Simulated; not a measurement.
Th70+, configuration [Ar] 3d2.

Calculated with a radial shooting solver on a logarithmic mesh with Libxc functionals: Dirac Kohn-Sham, LDA (Slater exchange, Perdew-Wang correlation), spin-unpolarised, spherical densities, finite nucleus; open shells fill j = l - 1/2 first; Fermi nuclear charge, rms radius 5.7848 fm.

Energy parts (eV):
| part | energy |
|---|---|
| total | -569277.45 |
| kinetic | 714787.19 |
| electron-nucleus | -1338180.68 |
| Hartree | 60522.37 |
| exchange-correlation | -6406.33 |

Orbitals (lengths in bohr, moments of r in powers of bohr; <r^-3> diverges for s and p1/2):
orbital,occ.,eigenvalue (eV),<r>,<r^2>,<r^-3>,small-component weight
1s1/2,2,-115259.3,0.01411,0.0002790,-,1.21e-01
2s1/2,2,-25828.49,0.05813,0.004067,-,2.87e-02
2p1/2,2,-25162.74,0.04716,0.002809,-,2.88e-02
2p3/2,4,-21689.00,0.05689,0.003936,33120,2.47e-02
3s1/2,2,-9986.191,0.1446,0.02403,-,1.09e-02
3p1/2,2,-9723.559,0.1350,0.02132,-,1.08e-02
3p3/2,4,-8819.590,0.1502,0.02616,9363,9.72e-03
3d3/2,2,-8457.900,0.1281,0.01903,1697,9.49e-03
3d5/2,0,-8261.315,0.1326,0.02028,1326,9.21e-03

The highest occupied level is 3d3/2 at -8457.9 eV. The electron density at the nucleus is 5.163e+06 e/bohr^3. The density falls to 0.001 e/bohr^3 at r = 0.48 bohr. Summed over all electrons, <r^2> = 0.2634 bohr^2, which gives a Langevin (diamagnetic) susceptibility term of -0.209 x 10^-6 cm^3/mol. For comparison, the ionisation energy in NIST's Atomic Spectra Database is 8550 eV (theoretical). In exact Kohn-Sham theory the highest level is minus the ionisation energy, but local and semilocal functionals leave it too shallow, through self-interaction and a potential that decays too fast; potentials with the right tail come closer.

Beside tabulated values, note that spin-unpolarised runs miss the spin-polarisation part of the exchange energy of open shells.

The calculation behind this needed 0.06 s of wall time on one thread (processor not recorded).
